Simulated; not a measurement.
Pu XX, configuration [Xe] 4f14 5d7. Calculated with a radial shooting solver on a logarithmic mesh with Libxc functionals: Dirac Kohn-Sham, relativistic LDA (MacDonald-Vosko exchange, VWN5 correlation), spin-unpolarised, spherical densities, finite nucleus; open shells fill j = l - 1/2 first; Fermi nuclear charge, rms radius 5.8948 fm.

Unscreened Slater integrals over Kohn-Sham orbitals (eV). Large and small components are both included.

integral          value
F0(5d5/2,5d5/2)  31.308
F2(5d5/2,5d5/2)  16.694
F4(5d5/2,5d5/2)  11.511
F0(5d5/2,5d3/2)  31.689
F2(5d5/2,5d3/2)  16.870
G2(5d5/2,5d3/2)  16.813
G4(5d5/2,5d3/2)  11.594
F0(5d5/2,5p3/2)  32.674
F2(5d5/2,5p3/2)  17.353
G1(5d5/2,5p3/2)  21.910
G3(5d5/2,5p3/2)  13.950
F0(5d5/2,5p1/2)  33.956
G3(5d5/2,5p1/2)  12.968
F0(5d3/2,5d3/2)  32.092
F2(5d3/2,5d3/2)  17.089
F0(5d3/2,5p3/2)  33.128
F2(5d3/2,5p3/2)  17.666
G1(5d3/2,5p3/2)  22.423
G3(5d3/2,5p3/2)  14.295
F0(5d3/2,5p1/2)  34.496
G1(5d3/2,5p1/2)  21.523
F0(5p3/2,5p3/2)  34.308
F2(5p3/2,5p3/2)  18.522
F0(5p3/2,5p1/2)  35.880
G2(5p3/2,5p1/2)  18.227
F0(5p1/2,5p1/2)  37.834

Timing: the calculation behind this needed 0.16 s (wall time) on one thread (processor not recorded).
